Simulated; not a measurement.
Computed with an electronic-structure code on PBE0-D4/def2-TZVP structures; ΔE is electronic, products minus reactants. CCSD(T)/CBS is the MP2 limit (def2-TZVPP, def2-QZVPP) plus CCSD(T) − MP2 in def2-TZVPP, frozen cores. Functionals use def2-TZVPP. For Ge outer-core shells are correlated without core-valence functions, which leaves a few kJ/mol of doubt a bond. Scalar relativity is left out up to krypton. One conformer a species, not always the lowest.

Reaction (substitution at a C–C bond): `C[CH]1[SiH2][GeH2]1` + `CNCS` → `CNCSC` + `[CH2]1[SiH2][GeH2]1`

`C[CH]1[SiH2][GeH2]1`:

Cartesian coordinates in Å:
```
C 1.471 0.463 0.449
C 0.395 -0.413 -0.158
Si -1.222 -0.771 0.748
Ge -1.103 0.404 -1.225
H 2.175 0.820 -0.308
H 2.043 -0.077 1.210
H 1.045 1.346 0.935
H 0.790 -1.290 -0.673
H -1.430 -0.026 2.014
H -1.690 -2.176 0.827
H -1.120 1.934 -1.217
H -1.353 -0.215 -2.601
```

`CNCS`:

Cartesian coordinates in Å:
```
C -1.414 -0.699 0.112
N 0.032 -0.719 0.123
C 0.614 0.593 0.113
S 2.417 0.412 0.268
H -1.793 -1.722 0.079
H -1.849 -0.142 -0.734
H -1.781 -0.240 1.034
H 0.397 -1.261 -0.650
H 0.228 1.149 0.971
H 0.404 1.182 -0.793
H 2.744 1.445 -0.522
```

`CNCSC`:

Z-matrix (Å, degrees):
```
C
N 1 1.448
H 1 1.099 2 114.3
H 1 1.091 2 109.3 3 -121.9
H 1 1.093 2 109.1 3 120.6
C 2 1.422 1 115.4 3 -60.8
H 2 1.011 1 111.2 3 66.5
S 6 1.845 2 114.2 1 64.5
H 6 1.093 2 109.8 1 -175.1
H 6 1.094 2 109.4 1 -56.2
C 8 1.796 6 98.1 2 177.3
H 11 1.092 8 111.2 6 62.4
H 11 1.092 8 111.3 6 -60.1
H 11 1.090 8 107.5 6 -178.9
```

`[CH2]1[SiH2][GeH2]1`:

Z-matrix (Å, degrees):
```
C
Ge 1 2.007
Si 1 1.880 2 72.4
H 1 1.087 2 115.8 3 113.1
H 1 1.087 2 115.8 3 -113.1
H 2 1.529 1 114.5 3 -112.7
H 2 1.529 1 114.5 3 112.8
H 3 1.482 1 117.1 2 110.7
H 3 1.482 1 117.1 2 -110.7
```

| level | ΔE (kJ/mol) |
| --- | --- |
| r2SCAN | -16.8 |
| MP2/def2-TZVPP | -10.1 |
| SCS-MP2/def2-QZVPP | -10.4 |
| MP2/CBS(def2) | -11.4 |

Question: What does CCSD(T)/CBS give? (Best estimate.)

Answer: The calculation gave: -10.3 kJ/mol. The listed levels differ from it by -6.5, 0.2, -0.1, -1.1 kJ/mol.

Largest T1 diagnostic among the species: 0.012.

CCSD(T)/CBS has its own doubt, a few kJ/mol and more with outer-core shells, so smaller differences from it don't rank the levels.

Wall times of runs on species here (9 to 14 atoms): PBE0-D4/def2-TZVPP single point (4 runs), 2.3 to 5.5 s each; MP2/def2-QZVPP single point (4 runs), 19 to 31 s each; PBE0-D4/def2-TZVP relaxation (4 runs), 18 to 54 s each; PBE0-D4/def2-TZVP vibrational analysis (2 runs), 2 to 2.5 min each; CCSD(T)/def2-TZVPP single point (4 runs), 52 s to 5.2 min each. They ran on 2 to 4 threads of various AMD EPYC and Intel Xeon processors (where recorded). Some hosts were shared, and the program was a development build.
